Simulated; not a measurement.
Reactions of CH3FGe (`[CH3][Ge][F]`).

Calculated with an electronic-structure code (gas phase, PBE0-D4/def2-TZVP geometries, no zero-point term in ΔE). CCSD(T)/CBS adds triple-zeta CCSD(T) − MP2 to the extrapolated MP2 energy (def2 sets, frozen cores). This one scheme is used for every species. def2 core potentials past Kr. For Bi, Br, Cd, Ga, Ge, In outer-core shells are correlated without core-valence functions, which leaves a few kJ/mol of doubt a bond. Scalar relativity is left out up to krypton. Each species was taken in one conformer, which may not be the lowest.

| reaction | CCSD/CBS(def2) (kJ/mol) |
| --- | --- |
| `[CH3][Ge][F]` + `CC(C)(C)O` → `CC(C)(C)[O][Ge][F]` + CH₄ | -124 |
| `[CH3][Ge][F]` + CH₃SH → `C[S][Ge][F]` + CH₄ | -119 |
| `[CH3][Ge][F]` + H₂S → `[F][Ge][SH]` + CH₄ | -119 |
| `[CH3][Ge][F]` + `C#CCO` → `C#CCOC` + `[F][GeH]` | 96 |
| `[CH3][Ge][F]` + `[OH][In]([Cl])[Br]` → `[F][Ge][Cl]` + `[CH3][In]([OH])[Br]` | -33 |
| `[CH3][Ge][F]` + `OBOCF` → `[CH3][Ge][OH]` + `FBOCF` | 19 |
| `[CH3][Ge][F]` + `[SiH3]N[SiH3]` → `[F][Ge][N]([SiH3])[SiH3]` + CH₄ | -110 |
| `[CH3][Ge][F]` + `[OH][Cd][OH]` → `C[O][Cd][OH]` + `[F][GeH]` | 119 |
| `[CH3][Ge][F]` + `CC(C)[O][GaH][F]` → `CC(C)[O][Ge][F]` + `[CH3][GaH][F]` | -52 |
| `[CH3][Ge][F]` + `C[O][Bi]([F])[Cl]` → `C[O][Ge][F]` + `[CH3][Bi]([F])[Cl]` | -68 |

Question: Give the CCSD(T)/CBS values in the same order. (Best estimate.)

Answer: The calculation gave: -128, -125, -122, 98, -36, 17, -115, 120, -53, -68 kJ/mol.

Largest T1 diagnostic: 0.017, for `C[O][Cd][OH]`.

Wall-clock times of runs on species here (3 to 16 atoms): PBE0-D4/def2-TZVP relaxation (27 runs), 0.6 to 63 s each on 2 to 8 threads, plus one NVIDIA H100 GPU for 4 of the runs; PBE0-D4/def2-TZVP vibrational analysis (24 runs), 1.7 s to 2.9 min each on 2 to 8 threads, plus one NVIDIA H100 GPU for 2 of the runs. They ran on various AMD EPYC, Arm Neoverse and Intel Xeon processors (where recorded). Some hosts and some GPUs were shared with other jobs. The program was a development build.
